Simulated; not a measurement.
Am XXXI, configuration [Kr] 4d10 4f14 5s2 5p3 (the NIST ground configuration).

All-electron calculation, Dirac Kohn-Sham, BLYP, spin-unpolarised, spherical densities, finite nucleus; open shells fill j = l - 1/2 first; Fermi nuclear charge, rms radius 5.9048 fm. Program: a radial shooting solver on a logarithmic mesh with Libxc functionals.

Energy parts (Ry):
| part | energy |
|---|---|
| total | -60217.9127 |
| kinetic | 75141.3464 |
| electron-nucleus | -152469.5506 |
| Hartree | 18061.7876 |
| exchange-correlation | -951.4960 |

Orbitals (lengths in bohr, moments of r in powers of bohr; r(90%) holds 90 % of the orbital's charge):
| orbital | occ. | eigenvalue (Ry) | r(90%) | <r^4> | <r^2> |
|---|---|---|---|---|---|
| 1s1/2 | 2 | -9257.874 | 0.0242 | 1.652e-07 | 0.0002391 |
| 2s1/2 | 2 | -1801.899 | 0.0853 | 0.00002201 | 0.003500 |
| 2p1/2 | 2 | -1744.043 | 0.0736 | 0.00001242 | 0.002390 |
| 2p3/2 | 4 | -1413.480 | 0.0877 | 0.00002478 | 0.003549 |
| 3s1/2 | 2 | -505.3895 | 0.207 | 0.0007781 | 0.02262 |
| 3p1/2 | 2 | -478.5806 | 0.199 | 0.0006537 | 0.02021 |
| 3p3/2 | 4 | -401.5562 | 0.225 | 0.001079 | 0.02626 |
| 3d3/2 | 4 | -358.8463 | 0.201 | 0.0006749 | 0.01959 |
| 3d5/2 | 6 | -343.4671 | 0.208 | 0.0007775 | 0.02119 |
| 4s1/2 | 2 | -175.1101 | 0.432 | 0.01512 | 0.1029 |
| 4p1/2 | 2 | -162.7840 | 0.433 | 0.01514 | 0.1019 |
| 4p3/2 | 4 | -142.0033 | 0.483 | 0.02341 | 0.1273 |
| 4d3/2 | 4 | -122.3089 | 0.486 | 0.02349 | 0.1244 |
| 4d5/2 | 6 | -118.4720 | 0.500 | 0.02635 | 0.1321 |
| 4f5/2 | 6 | -92.60442 | 0.492 | 0.02423 | 0.1195 |
| 4f7/2 | 8 | -91.54831 | 0.499 | 0.02552 | 0.1229 |
| 5s1/2 | 2 | -81.10312 | 0.816 | 0.1970 | 0.3810 |
| 5p1/2 | 2 | -75.81080 | 0.836 | 0.2163 | 0.3975 |
| 5p3/2 | 1 | -69.35973 | 0.909 | 0.3037 | 0.4724 |

The highest occupied level is 5p3/2 at -943.69 eV. The electron density at the nucleus is 7.888e+06 e/bohr^3.

Timing: the calculation behind this needed 0.14 s of wall time on one thread (processor not recorded).
